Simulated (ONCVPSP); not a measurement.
**Pseudopotential generation for promethium: ONCV, LDA (Perdew-Zunger), fully relativistic.**

ONCVPSP 4.0.1 input, shortened (lines: element, Z, core and valence counts, functional; n l f; lmax; l rc ep ncon nbas qcut; lloc lpopt rc5 dvloc0; l nproj debl; icmod fcfact rcfact), LDA (Perdew-Zunger), fully relativistic:

```
  Pm 61.00   10    3        3      upf
    1    0    2.00
    2    0    2.00
    2    1    6.00
    3    0    2.00
    3    1    6.00
    3    2   10.00
    4    0    2.00
    4    1    6.00
    4    2   10.00
    5    0    2.00
    4    3    5.00
    5    1    6.00
    6    0    2.00
    3
    0    3.40    0.00    4    7    2.00
    1    2.20    0.00    4    8    5.80
    2    3.65    0.15    5    9    3.00
    3    1.70    0.00    4    9    8.90
    4    4    1.30    6.00
    0    3    1.30
    1    2    0.70
    2    2    1.20
    3    2    0.80
    2    0.35    0.85
```

Open shells are filled in proportion to 2j + 1.

All-electron outer shells of the reference configuration (LDA (Perdew-Zunger), scalar-relativistic, ld1.x):

```json
{"shell": "5p", "level (eV)": "-22.75", "outermost node (bohr)": "0.75", "outermost maximum (bohr)": "1.46"}
{"shell": "6s", "level (eV)": "-3.68", "outermost node (bohr)": "1.73", "outermost maximum (bohr)": "3.68"}
{"shell": "4f", "level (eV)": "-2.34", "outermost node (bohr)": "–", "outermost maximum (bohr)": "0.64"}
```

(1) Is a potential produced?

## Answers

(1) No. ONCVPSP 4.0.1 stopped with "ERROR pspot: first pseudo wave function has node, program will stop": the optimised pseudo-wave of the first projector has a node, so the radial equation cannot be inverted for a potential. It happened in the s channel.

Time and hardware: the ONCVPSP run behind this lasted 0.71 s of wall time on one thread (processor not recorded).
